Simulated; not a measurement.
Geometry optimisation, UKS PBE-D4/STO-3G.

The input (input.yaml):

```yaml
crystal:
  periodic: [false, false, false]
  atoms:
    - { symbol: C, position_ang: [-0.5644, -0.9848, 1.2084] }
    - { symbol: B, position_ang: [0.0788, 0.0176, 0.1445] }
    - { symbol: C, position_ang: [0.6127, -0.0637, -1.2582] }
    - { symbol: O, position_ang: [0.7757, 1.3318, -1.4755] }
    - { symbol: C, position_ang: [0.1026, 1.5566, -0.2127] }
    - { symbol: O, position_ang: [-0.2766, 2.6123, 0.4156] }
    - { symbol: H, position_ang: [0.0066, -1.8704, 1.2978] }
    - { symbol: H, position_ang: [-1.5986, -1.1696, 0.843] }
    - { symbol: H, position_ang: [-0.664, -0.4151, 2.2235] }
    - { symbol: H, position_ang: [-0.0574, -0.5541, -1.9269] }
    - { symbol: H, position_ang: [1.6499, -0.5176, -1.2386] }
magnetization:
  spin_polarized: true
basis:
  gaussian: { orbitals: STO-3G }
hamiltonian:
  xc: pbe
  dispersion: d4
relax:
  f_tol: 0.02
  max_steps: 40
output:
  orbitals: {}
```

Run as:

```bash
$ dft run input.yaml --threads 1 --pin off --max-ram 2048MiB --backend cpu --events-out ev --progress --plain --runs-dir out
```

Q: Where does it end, and by what steps?

A: The forces met the threshold. Limits of this set-up: minimal basis. After 39 steps the energy has fallen by 1.524 eV; O4 moved furthest, 1.30 Å. Parted: O4–C5. Joined: B2–O4.

| step | energy less start (eV) | largest force component (eV/Å) | accepted |
| --- | --- | --- | --- |
| 0 | 0.0000 | 4.457 | yes |
| 2 | -1.0801 | 0.548 | yes |
| 4 | -1.1089 | 0.111 | yes |
| 6 | -1.1099 | 0.072 | yes |
| 8 | -1.1114 | 0.064 | yes |
| 10 | -1.1108 | 0.660 | no |
| 12 | -1.1269 | 0.181 | yes |
| 14 | -1.1492 | 0.778 | yes |
| 16 | -1.2651 | 0.556 | yes |
| 18 | -1.4433 | 0.707 | yes |
| 20 | -1.4894 | 0.471 | yes |
| 22 | -1.4938 | 0.244 | yes |
| 24 | -1.4990 | 0.128 | yes |
| 26 | -1.5016 | 0.195 | yes |
| 28 | -1.5131 | 0.095 | yes |
| 30 | -1.5167 | 0.159 | yes |
| 32 | -1.5204 | 0.065 | yes |
| 34 | -1.5218 | 0.054 | yes |
| 36 | -1.5231 | 0.064 | yes |
| 38 | -1.5237 | 0.021 | yes |
| 39 | -1.5238 | 0.010 | yes |

```xyz
11
Properties=species:S:1:pos:R:3
C -0.697 -0.906 1.118
B 0.110 0.050 0.154
C 0.639 -0.134 -1.324
O -0.416 0.933 -1.126
C 0.510 1.522 0.299
O 0.771 2.711 0.436
H -0.006 -1.463 1.779
H -1.270 -1.655 0.542
H -1.407 -0.361 1.767
H 0.222 -0.982 -1.904
H 1.609 0.228 -1.720
```

Whether the end is a true minimum wasn't checked by a vibrational analysis.

Time of the run: 3.1 min on 1 thread of Intel(R) Xeon(R) Platinum 8259CL CPU @ 2.50GHz (Skylake/Cascade Lake), with other jobs on the host, peak memory 0.17 GiB.
